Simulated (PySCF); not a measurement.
Several species in one continuum solvent.

Level: PBE0/pcSseg-1 in PySCF, non-relativistic, each on one gas-phase PBE0-D3(BJ)/def2-SVP geometry that isn't relaxed in the solvent. The solvent is an IEF-PCM continuum (cavity from Bondi-type radii × 1.2). Only the electrostatic response of the medium enters. Spin–orbit coupling is left out although an atom past zinc is present.

Task: Order them by E(solvent) − E(gas) in tetrahydrofuran (ε = 7.426), most negative first (kJ/mol).
A. `[N:1]#[C:2][CH:3]1[CH2:4][CH2:5][CH2:6][CH2:7][CH2:8]1` with C2–C3–C4–C5 69°, C3–C4–C5–C6 55°, C4–C5–C6–C7 -55°, C5–C6–C7–C8 55°
B. `[CH3:1][O:2]/[CH:3]=[CH:4]/[CH2:5]/[CH:6]=[CH:7]\[F:8]` with C1–O2–C3–C4 -1°, C3–C4–C5–C6 -115°, C4–C5–C6–C7 -120°
C. `Cc1c[n]([GeH3])nn1`
D. `[CH3:1][O:2][CH2:3][CH2:4][C:5]([F:6])([F:7])[F:8]` with C1–O2–C3–C4 -179°, O2–C3–C4–C5 180°
E. `n1ccnc(c1)F`

Result: C (-28.3), A (-20.8), E (-18.3), B (-15.5), D (-13.6).

```json
{"SMILES": "Cc1c[n]([GeH3])nn1", "charge": "0", "ΔE (kJ/mol)": "-28.3", "polarisation term (kJ/mol)": "-34.6", "HOMO shift (eV)": "-0.11", "dipole gas (D)": "4.41", "dipole solvent (D)": "5.76", "atoms": "14"}
{"SMILES": "N#CC1CCCCC1", "charge": "0", "ΔE (kJ/mol)": "-20.8", "polarisation term (kJ/mol)": "-24.9", "HOMO shift (eV)": "+0.18", "dipole gas (D)": "4.04", "dipole solvent (D)": "5.09", "atoms": "19"}
{"SMILES": "Fc1cnccn1", "charge": "0", "ΔE (kJ/mol)": "-18.3", "polarisation term (kJ/mol)": "-20.3", "HOMO shift (eV)": "+0.01", "dipole gas (D)": "1.42", "dipole solvent (D)": "1.74", "atoms": "10"}
{"SMILES": "CO/C=C/C/C=C\\F", "charge": "0", "ΔE (kJ/mol)": "-15.5", "polarisation term (kJ/mol)": "-16.8", "HOMO shift (eV)": "+0.01", "dipole gas (D)": "1.36", "dipole solvent (D)": "1.56", "atoms": "17"}
{"SMILES": "COCCC(F)(F)F", "charge": "0", "ΔE (kJ/mol)": "-13.6", "polarisation term (kJ/mol)": "-14.6", "HOMO shift (eV)": "+0.19", "dipole gas (D)": "2.21", "dipole solvent (D)": "2.44", "atoms": "15"}
```

The polarisation term is half the interaction of the solute with the induced surface charges.

Run times: 10 timed runs behind this (PBE0/pcSseg-1 NMR shielding; inputs of 10 to 19 atoms) took 8.5 to 73 s of wall time each (median 28 s), on one thread of various Arm Neoverse and Intel Xeon processors (where recorded). Some hosts were shared with other jobs.
